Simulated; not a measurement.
C4H8BN, SMILES CB1C=N[C@H]1C.

Geometry: PBE0-D3(BJ)/def2-SVP. The structure was generated by enumeration; whether it is a known compound was not checked.

Two levels are set side by side: PBE/def2-SVPD and PBE0/def2-SVPD. Energy differences of separate SCF runs at the same geometry; the states with an electron removed or added have multiplicity 2 and 2. Differences are taken from unrounded values.

```csv
quantity,PBE0
vertical ionisation energy (eV),8.93
vertical singlet–triplet gap (eV),2.94
```

What does PBE give, and how far is it from PBE0? (Estimate from the structure and the level; the computed values follow.)


| quantity | PBE | PBE minus PBE0 |
|---|---|---|
| vertical ionisation energy (eV) | 8.76 | -0.17 |
| vertical singlet–triplet gap (eV) | 2.89 | -0.05 |

Here PBE gives about what the other level gives.
